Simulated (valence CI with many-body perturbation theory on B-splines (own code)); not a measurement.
Results of a calculation; reference values are marked as such.
# Ladder of approximations for At⁵³⁺

Method: configuration interaction combined with many-body perturbation theory (CI+MBPT): four valence electrons over a frozen Dirac-Fock core [Ar] 3d10, radial functions for each j: 11 s, 11 p, 9 d, 7 f, 5 g, 2 h, 1 i, with the one-electron correlation potential Σ1 (screened to all orders), the two-electron term Σ2, the three-electron term Σ3, Breit, model QED; selected single and double excitations, second order for the rest (own B-spline code, finite nucleus).

No measured spectrum was set against this ion. As an estimate, large intervals hold to a few tenths of a per cent, small ones and those within an open d or f shell to about a per cent.

Each rung adds one term. CI alone is the Dirac-Coulomb CI over the frozen core; QED comes last and gives the full result, which names the levels. Energies are above (4s^2 4p1/2^2) J=0 on the same rung, in eV.

Levels are named by their leading jj configuration (3d3/2^4 stands for four electrons in 3d with j = 3/2), which in mixed levels can hold well under half, so a name can repeat and another be missing. Letters in brackets count levels of one name in rising energy.

| Level | CI alone | + Σ1 | + Σ2 | + Σ3 | + Breit | Full |
| --- | --- | --- | --- | --- | --- | --- |
| (4s^2 4p1/2 4p3/2) J=1 | 198.59 | 198.97 | 199.26 | 199.28 | 197.03 | 197.20 |
| (4s^2 4p1/2 4p3/2) J=2 | 203.95 | 204.33 | 204.56 | 204.56 | 202.24 | 202.40 |
| (4s 4p1/2^2 4p3/2) J=2 | 325.07 | 325.29 | 325.63 | 325.67 | 325.13 | 323.12 |
| (4s 4p1/2^2 4p3/2) J=1 | 343.50 | 343.72 | 343.42 | 343.45 | 342.88 | 340.93 |
| (4s^2 4p1/2 4d3/2) J=2 | 392.47 | 392.54 | 392.64 | 392.69 | 389.89 | 389.56 |
| (4s^2 4p3/2^2) J=2 | 406.52 | 407.28 | 407.77 | 407.78 | 403.28 | 403.60 |
| (4s^2 4p1/2 4d3/2) J=1 | 416.59 | 416.68 | 415.63 | 415.62 | 412.99 | 412.58 |
| (4s^2 4p3/2^2) J=0 | 417.82 | 418.59 | 418.93 | 418.92 | 414.51 | 414.83 |
| (4s^2 4p1/2 4d5/2) J=2 | 447.34 | 447.57 | 447.08 | 447.11 | 443.60 | 443.34 |
| (4s^2 4p1/2 4d5/2) J=3 | 448.44 | 448.67 | 448.33 | 448.35 | 444.69 | 444.45 |
| (4s 4p1/2 4p3/2^2) J=2 [a] | 519.18 | 519.78 | 520.46 | 520.51 | 517.78 | 515.96 |
| (4s 4p1/2^2 4d3/2) J=1 | 520.32 | 520.23 | 520.30 | 520.36 | 519.47 | 516.95 |
| (4s 4p1/2^2 4d3/2) J=2 | 525.09 | 525.01 | 525.03 | 525.08 | 524.10 | 521.59 |
| (4s 4p1/2 4p3/2^2) J=3 | 530.30 | 530.90 | 531.38 | 531.43 | 528.51 | 526.70 |
| (4s 4p1/2 4p3/2^2) J=0 | 537.01 | 537.61 | 538.10 | 538.13 | 535.43 | 533.63 |
| (4s 4p1/2 4p3/2^2) J=1 [a] | 546.75 | 547.36 | 547.36 | 547.38 | 544.59 | 542.79 |
| (4s 4p1/2 4p3/2^2) J=2 [b] | 549.03 | 549.63 | 549.45 | 549.47 | 546.56 | 544.81 |
| (4s 4p1/2 4p3/2^2) J=1 [b] | 551.00 | 551.61 | 551.13 | 551.15 | 548.43 | 546.58 |
| (4s 4p1/2^2 4d5/2) J=3 | 572.16 | 572.23 | 571.89 | 571.95 | 570.08 | 567.69 |

Q: How does the ionisation energy move along the ladder, and which term matters most?

A: CI alone 3317.1, + Σ1 3319.1, + Σ2 3319.5, + Σ3 3319.4, + Breit 3314.4, + QED 3314.3 eV. The largest step is Breit, -5.0 eV. NIST lists 3312 ± 5 eV (theoretical).

Run time: the calculation behind this needed 5.5 min of wall time on one thread of Intel Xeon Platinum 8259CL (Skylake/Cascade Lake). The host was shared with other jobs, which can slow a run.
